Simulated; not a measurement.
Program: an electronic-structure code. Geometries: PBE0-D4/def2-TZVP. ΔE: electronic, gas phase. CBS: MP2 limit from def2 TZ/QZ plus the TZ coupled-cluster correction, frozen cores. DFT in def2-TZVPP. B3LYP here is the variant with VWN-RPA as its local correlation; programs differ in this. HSE06 is defined as in plane-wave codes. One conformer a species, not always the lowest.

`CC([SiH3])BF` → `BC(F)C[SiH3]`  (isomerisation)

```json
{"level": "LDA (SPW92)", "ΔE (kJ/mol)": "240.4", "difference from CCSD(T)/CBS": "-6.6"}
{"level": "PBE-D4", "ΔE (kJ/mol)": "238.8", "difference from CCSD(T)/CBS": "-8.2"}
{"level": "revPBE-D4", "ΔE (kJ/mol)": "236.8", "difference from CCSD(T)/CBS": "-10.2"}
{"level": "BLYP-D4", "ΔE (kJ/mol)": "237.7", "difference from CCSD(T)/CBS": "-9.3"}
{"level": "r2SCAN-D4", "ΔE (kJ/mol)": "243.4", "difference from CCSD(T)/CBS": "-3.6"}
{"level": "B97M-V", "ΔE (kJ/mol)": "247.9", "difference from CCSD(T)/CBS": "0.9"}
{"level": "PBE0-D4", "ΔE (kJ/mol)": "243.3", "difference from CCSD(T)/CBS": "-3.7"}
{"level": "B3LYP-D4", "ΔE (kJ/mol)": "241.8", "difference from CCSD(T)/CBS": "-5.2"}
{"level": "r2SCANh-D4", "ΔE (kJ/mol)": "244.9", "difference from CCSD(T)/CBS": "-2.1"}
{"level": "r2SCAN0-D4", "ΔE (kJ/mol)": "247.1", "difference from CCSD(T)/CBS": "0.1"}
{"level": "BHLYP-D4", "ΔE (kJ/mol)": "245.8", "difference from CCSD(T)/CBS": "-1.2"}
{"level": "CAM-B3LYP-D4", "ΔE (kJ/mol)": "242.5", "difference from CCSD(T)/CBS": "-4.5"}
{"level": "ωB97M-V", "ΔE (kJ/mol)": "242.8", "difference from CCSD(T)/CBS": "-4.2"}
{"level": "B2PLYP", "ΔE (kJ/mol)": "246.0", "difference from CCSD(T)/CBS": "-1.0"}
{"level": "PBE-QIDH", "ΔE (kJ/mol)": "249.8", "difference from CCSD(T)/CBS": "2.8"}
{"level": "PBE", "ΔE (kJ/mol)": "238.4", "difference from CCSD(T)/CBS": "-8.6"}
{"level": "revPBE", "ΔE (kJ/mol)": "237.9", "difference from CCSD(T)/CBS": "-9.1"}
{"level": "BLYP", "ΔE (kJ/mol)": "237.2", "difference from CCSD(T)/CBS": "-9.8"}
{"level": "B3LYP", "ΔE (kJ/mol)": "241.2", "difference from CCSD(T)/CBS": "-5.8"}
{"level": "r2SCANh", "ΔE (kJ/mol)": "244.8", "difference from CCSD(T)/CBS": "-2.2"}
{"level": "r2SCAN0", "ΔE (kJ/mol)": "247.0", "difference from CCSD(T)/CBS": "0.0"}
{"level": "HSE06", "ΔE (kJ/mol)": "242.9", "difference from CCSD(T)/CBS": "-4.1"}
{"level": "BHLYP", "ΔE (kJ/mol)": "244.8", "difference from CCSD(T)/CBS": "-2.2"}
{"level": "CAM-B3LYP", "ΔE (kJ/mol)": "242.0", "difference from CCSD(T)/CBS": "-5.0"}
{"level": "LC-ωPBE", "ΔE (kJ/mol)": "244.0", "difference from CCSD(T)/CBS": "-3.0"}
{"level": "RPA@PBE/def2-TZVPP", "ΔE (kJ/mol)": "240.6", "difference from CCSD(T)/CBS": "-6.4"}
{"level": "HF/def2-SVP", "ΔE (kJ/mol)": "245.6", "difference from CCSD(T)/CBS": "-1.4"}
{"level": "MP2/def2-SVP", "ΔE (kJ/mol)": "262.8", "difference from CCSD(T)/CBS": "15.8"}
{"level": "CCSD/def2-SVP", "ΔE (kJ/mol)": "253.4", "difference from CCSD(T)/CBS": "6.4"}
{"level": "CCSD(T)/def2-SVP", "ΔE (kJ/mol)": "253.8", "difference from CCSD(T)/CBS": "6.8"}
{"level": "HF/def2-TZVPP", "ΔE (kJ/mol)": "244.9", "difference from CCSD(T)/CBS": "-2.1"}
{"level": "MP2/def2-TZVPP", "ΔE (kJ/mol)": "255.5", "difference from CCSD(T)/CBS": "8.5"}
{"level": "SCS-MP2/def2-TZVPP", "ΔE (kJ/mol)": "249.6", "difference from CCSD(T)/CBS": "2.6"}
{"level": "CCSD(T)/def2-TZVPP", "ΔE (kJ/mol)": "247.3", "difference from CCSD(T)/CBS": "0.3"}
{"level": "HF/def2-QZVPP", "ΔE (kJ/mol)": "245.4", "difference from CCSD(T)/CBS": "-1.6"}
{"level": "MP2/def2-QZVPP", "ΔE (kJ/mol)": "255.5", "difference from CCSD(T)/CBS": "8.5"}
{"level": "SCS-MP2/def2-QZVPP", "ΔE (kJ/mol)": "250.0", "difference from CCSD(T)/CBS": "3.0"}
{"level": "HF/CBS(def2)", "ΔE (kJ/mol)": "245.5", "difference from CCSD(T)/CBS": "-1.5"}
{"level": "MP2/CBS(def2)", "ΔE (kJ/mol)": "255.2", "difference from CCSD(T)/CBS": "8.2"}
{"level": "CCSD/CBS(def2)", "ΔE (kJ/mol)": "247.2", "difference from CCSD(T)/CBS": "0.2"}
{"level": "CCSD(T)/CBS", "ΔE (kJ/mol)": "247.0", "difference from CCSD(T)/CBS": "0"}
```

Largest T1 diagnostic among the species: 0.012.

Leaving LDA and LC-ωPBE aside and taking each functional with its dispersion term where it has one, the values spread over 13.0 kJ/mol, from revPBE-D4 to PBE-QIDH. From PBE to PBE0 (25 % exact exchange), in def2-TZVPP and without D4, ΔE moves by +4.5 kJ/mol. At CCSD(T), def2-SVP lies +6.8 kJ/mol from the extrapolated value and def2-TZVPP +0.3 kJ/mol.

CCSD(T)/CBS has its own doubt, a few kJ/mol and more with outer-core shells, so smaller differences from it don't rank the levels.

Wall times of runs on species here (13 atoms): revPBE-D4/def2-TZVPP single point (2 runs), 2.2 to 3.9 s each; LC-wPBE/def2-TZVPP single point (2 runs), 3 to 5 s each; r2SCAN-D4/def2-TZVPP single point (2 runs), 3.4 to 10 s each; CCSD(T)/def2-SVP single point (2 runs), 3.8 to 11 s each; MP2/def2-QZVPP single point (2 runs), 27 to 49 s each; PBE0-D4/def2-TZVP vibrational analysis (2 runs), 2.5 to 5.4 min each. They ran on 4 threads of Intel Xeon 6975P-C (where recorded). Some hosts were shared, so the times are rough. The program was a development build.
